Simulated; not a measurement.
`C=C[CH2][GeH]([F])[F]` → `[F][Ge][F]` + `C=CC` at 700 K and 1 bar (germylene formation by 1,1-elimination).

Computed with an electronic-structure code on PBE0-D4/def2-TZVP structures; ΔE is electronic, products minus reactants. CCSD(T)/CBS is the MP2 limit (def2-TZVPP, def2-QZVPP) plus CCSD(T) − MP2 in def2-TZVPP, frozen cores. For Ge outer-core shells are correlated without core-valence functions, which leaves a few kJ/mol of doubt a bond. Scalar relativity is left out up to krypton. Each species was taken in one conformer, which may not be the lowest.

```
                species  CCSD(T)/CBS energy (Eh)  H − E (kJ/mol)  S (J/(mol·K))
`C=C[CH2][GeH]([F])[F]`              -2393.53011           307.4          512.8
           `[F][Ge][F]`              -2275.77030            42.7          315.6
                 `C=CC`               -117.74610           260.0          340.6
```

H − E and S are ideal-gas, rigid-rotor, harmonic terms from PBE0-D4/def2-TZVP, for one conformer and one mirror image of each species. 1 Eh = 2625.50 kJ/mol, R = 8.31446 J/(mol·K).

Task: By hand: ΔE, ΔH, ΔS and ΔG.

Result: ΔE = (-2275.77030) + (-117.74610) − (-2393.53011) = 0.01371 Eh = 36.0 kJ/mol. Δ(H − E) = 42.7 + 260.0 − 307.4 = -4.7, so ΔH = 31.3 kJ/mol. ΔS = 315.6 + 340.6 − 512.8 = 143.4 J/(mol·K). ΔG = 31.3 − 700 × (143.4)/1000 = -69.1 kJ/mol.

Task: By hand: the equilibrium constant, and the temperature at which ΔG would vanish if ΔH and ΔS stayed fixed.

Result: log₁₀ K = −ΔG/(RT ln 10) = 5.2. ΔG = 0 at ΔH/ΔS = 218 K.

The number of gas molecules changes by +1, which sets the sign of ΔS. A doubt of 5 kJ/mol in ΔE shifts log₁₀ K by 0.4 here. Other conformers and mirror images would add mixing entropy, several J/(mol·K) or more a flexible species. Modes under 60 cm⁻¹, often nearly free rotors, make the harmonic entropy too high. These are equilibria of isolated gas molecules and say nothing of rates. Largest T1 diagnostic: 0.015 (customary marks: 0.02 for closed shells, 0.045 for open ones).

Wall times of runs on species here (3 to 12 atoms): PBE0-D4/def2-TZVPP single point (3 runs), 0.55 to 2.3 s each on 2 to 3 threads, plus one NVIDIA H100 GPU for one of the runs; CCSD(T)/def2-TZVPP single point (3 runs), 2.5 to 11 s each on 2 to 3 threads, plus one NVIDIA H100 GPU for one of the runs; CCSD(T)/def2-QZVPP single point, 12 s on 2 threads; PBE0-D4/def2-TZVP vibrational analysis (3 runs), 3.8 s to 2.4 min each on 2 to 3 threads, plus one NVIDIA H100 GPU for one of the runs. The processor wasn't recorded. Some GPUs were shared with other jobs. The program was a development build.
